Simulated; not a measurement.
Program: an electronic-structure code.

The input (input.yaml):

```yaml
accuracy: low
crystal:
  lattice:
    - [5.02, 0.0, 0.0]
    - [2.51, 4.347448, 0.0]
    - [0.0, 0.0, 19.07122]
  atoms:
    - { symbol: Co, position: [0.0, 0.0, 0.052435], spin: 1.8 }
    - { symbol: Co, position: [0.5, 0.0, 0.052435], spin: 1.8 }
    - { symbol: Co, position: [0.0, 0.5, 0.052435], spin: 1.8 }
    - { symbol: Co, position: [0.5, 0.5, 0.052435], spin: 1.8 }
    - { symbol: Co, position: [-0.1666667, 0.3333333, 0.1591723], spin: 1.8 }
    - { symbol: Co, position: [0.3333333, 0.3333333, 0.1591723], spin: 1.8 }
    - { symbol: Co, position: [-0.1666667, 0.8333333, 0.1591723], spin: 1.8 }
    - { symbol: Co, position: [0.3333333, 0.8333333, 0.1591723], spin: 1.8 }
    - { symbol: Co, position: [0.0, 0.0, 0.2659096], spin: 1.8 }
    - { symbol: Co, position: [0.5, 0.0, 0.2659096], spin: 1.8 }
    - { symbol: Co, position: [0.0, 0.5, 0.2659096], spin: 1.8 }
    - { symbol: Co, position: [0.5, 0.5, 0.2659096], spin: 1.8 }
    - { symbol: B, position: [0.4979241, 0.7426308, 0.5441861] }
    - { symbol: Cl, position: [0.7245883, 0.9149706, 0.5578716] }
    - { symbol: Cl, position: [0.0989285, 0.9692858, 0.5578716] }
    - { symbol: Cl, position: [0.6702556, 0.3436359, 0.5578716] }
magnetization:
  spin_polarized: true
basis:
  ecutwfc: 420.0
kpoints:
  mp_grid: { grid: [3, 3, 1] }
hamiltonian:
  xc: pbe
  dispersion: d3bj
  pseudopotentials: { kind: paw, paw: { folder: soft_1 } }
scf:
  occupations: { method: fermi_dirac, width: 0.05 }
  lower_state_search: "off"
  max_iter: 60
md:
  timestep: -0.5
  n_steps: 25
  ensemble: nve
  initial_velocities: zero
  seed: 291563
  initial_site_velocities:
    - { site: 12, velocity: [0.018446, 0.0, -0.021983] }
    - { site: 13, velocity: [0.018446, 0.0, -0.021983] }
    - { site: 14, velocity: [0.018446, 0.0, -0.021983] }
    - { site: 15, velocity: [0.018446, 0.0, -0.021983] }
  constraints: [{ sites: [0, 1, 2, 3] }]
```

Command:

```bash
$ dft run input.yaml --threads 4 --pin off --max-ram 10240MiB --backend cpu --events-out ev --progress --plain --runs-dir out
```

Q: Does this input run?

A: The program refused the input.

```
Error: invalid value for `md.timestep`: must be finite and > 0; got -0.5 fs
```

Run time: the PBE-D3(BJ) dynamics run behind this (16 atoms in its input) lasted 0.02 s of wall time on 4 threads of Intel Xeon 6975P-C (Granite Rapids). The host was shared, and the program was a development build.
